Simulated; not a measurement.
# Worked example: the step energy

An elementary step of CH9FSi2, singlet (CH₈Si₂ ([CH3][SiH2][SiH3]) + HF → Si₂H₅F ([F][SiH2][SiH3]) + CH₄; Si–C, H–F broken or loosened, Si–F, C–H formed or tightened). “Start” and “end” are the PBE0-D4/def2-TZVP structures reached by relaxing down either side of its saddle point, with the molecules still in contact.

Computed with an electronic-structure code (basis: def2-TZVPP and def2-QZVPP); correlated methods freeze the cores.

Energies in eV:

| quantity | end | start |
| --- | --- | --- |
| Hartree–Fock, triple zeta (X = 3) | -19607.14595 | -19605.57895 |
| Hartree–Fock, quadruple zeta (X = 4) | -19607.84039 | -19606.24889 |
| MP2 correlation, X = 3 | -19.15386 | -19.48047 |
| MP2 correlation, X = 4 | -20.66994 | -21.00525 |
| CCSD(T) correlation, X = 3 | -21.47808 | -21.79556 |

(1) Work out the step energy at the basis limit: extrapolate Hartree–Fock as E(X) = E∞ + A exp(−7.88 √X) and the MP2 correlation as E(X) = E∞ + B X^−2.97 (the exponents that Neese and Valeev fitted for def2-TZVPP and QZVPP), then add CCSD(T) − MP2 in triple zeta.

No T1 diagnostic of these runs exceeds 0.014.

Answers

(1) Each step is linear, so take the differences first (end − start): Hartree–Fock -1.56700 (X = 3) and -1.59150 (X = 4); MP2 correlation 0.32661 and 0.33531; CCSD(T) correlation 0.31748.
Two points give E∞ = E(4) + w [E(4) − E(3)], with w = 1/(exp(7.88 (2 − √3)) − 1) = 0.1377 for Hartree–Fock and w = 1/((4/3)^2.97 − 1) = 0.7407 for the correlation.
Hartree–Fock: -1.59150 + 0.1377 × (-0.02450) = -1.5949 eV.
MP2 correlation: 0.33531 + 0.7407 × 0.00870 = 0.3418 eV.
CCSD(T) − MP2: 0.31748 − 0.32661 = -0.0091 eV.
Sum: -1.5949 + 0.3418 + (-0.0091) = -1.2622 eV, or -29.11 kcal/mol. Plain CCSD(T) in triple zeta gives -1.2495 eV, so the larger basis shifts the result by -0.0127 eV.

Labels in which every atom is bracketed show which atoms are joined, not bond orders.

For scale, one of the runs: CCSD(T)/def2-TZVPP, 272 basis functions, launched by `dft run in.yaml --threads 8 --pin off --events-out ev --progress --plain --max-ram 19148MiB`. Hardware: 8 CPU threads of an Intel Xeon 6975P-C, shared host. Wall time 23 s; peak host memory 7.6 GiB.
